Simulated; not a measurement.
Cm35+, configuration [Kr] 4d10 4f14 5s1 (the NIST ground configuration). Method: scalar-relativistic Kohn-Sham, PBEsol, spin-polarised, spherical densities, point nucleus; open shells are filled with parallel spins first (spin-orbit coupling, left out, can overturn this in heavy ions); computed with a radial shooting solver on a logarithmic mesh with Libxc functionals.

X-ray form factor f0, the Fourier transform of the density (f0(0) = 61):

| sin(theta)/lambda (1/angstrom) | f0 (electrons) |
|---|---|
| 0.05 | 60.918 |
| 0.1 | 60.672 |
| 0.15 | 60.267 |
| 0.2 | 59.706 |
| 0.25 | 58.997 |
| 0.3 | 58.147 |
| 0.4 | 56.071 |
| 0.5 | 53.569 |
| 0.6 | 50.748 |
| 0.8 | 44.574 |
| 1 | 38.337 |
| 1.25 | 31.313 |
| 1.5 | 25.662 |
| 2 | 18.489 |

Run time: the calculation behind this took 0.25 s on one thread (processor not recorded).
